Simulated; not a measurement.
The numbers below are computed, except where a source is named.
Species: Zn4+. Configuration: [Ar] 3d8. Code: a radial shooting solver on a logarithmic mesh with Libxc functionals. Model: scalar-relativistic Kohn-Sham, LDA (Slater exchange, Perdew-Wang correlation), spin-polarised, spherical densities, finite nucleus; open shells are filled with parallel spins first; Fermi nuclear charge, rms radius 3.9283 fm.

Local quantities along the radius. ELF = 1/(1 + alpha^2) is the electron localisation function; alpha = (tau - tau_W)/tau_unif compares the Pauli kinetic energy density with that of the uniform gas (summed over spins); 4 pi r^2 rho is in e/bohr. tau is taken from the large components.

| r (bohr) | ELF | alpha | 4 pi r^2 rho |
|---|---|---|---|
| 0.002165 | 1.000 | 0.01780 | 1.100 |
| 0.002481 | 1.000 | 0.01799 | 1.407 |
| 0.00282 | 1.000 | 0.01826 | 1.770 |
| 0.003205 | 1.000 | 0.01863 | 2.220 |
| 0.003642 | 1.000 | 0.01913 | 2.776 |
| 0.00414 | 1.000 | 0.01977 | 3.460 |
| 0.004743 | 1.000 | 0.02062 | 4.351 |
| 0.00539 | 1.000 | 0.02163 | 5.373 |
| 0.006127 | 0.999 | 0.02288 | 6.600 |
| 0.006963 | 0.999 | 0.02442 | 8.059 |
| 0.007914 | 0.999 | 0.02635 | 9.773 |
| 0.009067 | 0.999 | 0.02893 | 11.89 |
| 0.01031 | 0.999 | 0.03201 | 14.18 |
| 0.01171 | 0.999 | 0.03595 | 16.74 |
| 0.01331 | 0.998 | 0.04105 | 19.53 |
| 0.01525 | 0.998 | 0.04822 | 22.70 |
| 0.01733 | 0.997 | 0.05735 | 25.75 |
| 0.0197 | 0.995 | 0.06980 | 28.75 |
| 0.02239 | 0.992 | 0.08719 | 31.51 |
| 0.02545 | 0.988 | 0.1120 | 33.85 |
| 0.02916 | 0.978 | 0.1512 | 35.65 |
| 0.03314 | 0.959 | 0.2070 | 36.52 |
| 0.03766 | 0.921 | 0.2921 | 36.49 |
| 0.0428 | 0.849 | 0.4221 | 35.61 |
| 0.04865 | 0.725 | 0.6166 | 34.04 |
| 0.05574 | 0.548 | 0.9074 | 32.03 |
| 0.06335 | 0.397 | 1.232 | 30.33 |
| 0.072 | 0.308 | 1.499 | 29.38 |
| 0.08183 | 0.290 | 1.565 | 29.62 |
| 0.093 | 0.341 | 1.390 | 31.25 |
| 0.1066 | 0.463 | 1.076 | 34.29 |
| 0.1211 | 0.605 | 0.8079 | 37.70 |
| 0.1376 | 0.720 | 0.6236 | 40.63 |
| 0.1564 | 0.786 | 0.5212 | 42.01 |
| 0.1778 | 0.806 | 0.4899 | 41.07 |
| 0.2037 | 0.773 | 0.5414 | 37.38 |
| 0.2315 | 0.664 | 0.7113 | 32.07 |
| 0.2631 | 0.465 | 1.074 | 26.36 |
| 0.2991 | 0.278 | 1.612 | 21.79 |
| 0.3399 | 0.211 | 1.932 | 19.46 |
| 0.3894 | 0.278 | 1.612 | 19.65 |
| 0.4426 | 0.454 | 1.098 | 21.46 |
| 0.503 | 0.635 | 0.7576 | 23.39 |
| 0.5717 | 0.739 | 0.5943 | 24.09 |
| 0.6498 | 0.776 | 0.5366 | 22.84 |
| 0.7444 | 0.768 | 0.5489 | 19.54 |
| 0.8461 | 0.722 | 0.6212 | 15.34 |
| 0.9616 | 0.631 | 0.7652 | 11.01 |
| 1.093 | 0.493 | 1.014 | 7.245 |
| 1.252 | 0.318 | 1.464 | 4.227 |
| 1.423 | 0.174 | 2.178 | 2.332 |
| 1.617 | 0.080 | 3.381 | 1.179 |
| 1.838 | 0.032 | 5.473 | 0.5411 |
| 2.089 | 0.011 | 9.335 | 0.2224 |
| 2.394 | 0.003 | 17.82 | 0.07476 |
| 2.721 | 0.001 | 36.21 | 0.02272 |
| 3.092 | 0.000 | 83.29 | 0.005708 |
| 3.514 | 0.000 | 222.5 | 0.001146 |
| 3.994 | 0.000 | 707.1 | 0.0001778 |

On this mesh the ELF has minima near r = 0.082, 0.34 bohr, which separate the shells, and maxima near 0.18 (0.81), 0.65 (0.78).

Self-consistent cycle (total energy in hartree, residual of the potential): 1: -1779.501287, 1e+01; 2: -1785.930564, 6e+00; 3: -1788.388787, 6e-01; 4: -1788.459301, 6e-01; 5: -1788.505326, 4e-02; 6: -1788.505617, 4e-03; 7: -1788.505619, 2e-03; 8: -1788.505618, 4e-04; 9: -1788.505619, 2e-04; 10: -1788.505619, 1e-05; 11: -1788.505619, 3e-07; 12: -1788.505619, 5e-07; 13: -1788.505619, 2e-08; 14: -1788.505619, 3e-09.

The calculation behind this took 0.19 s on one thread (processor not recorded).
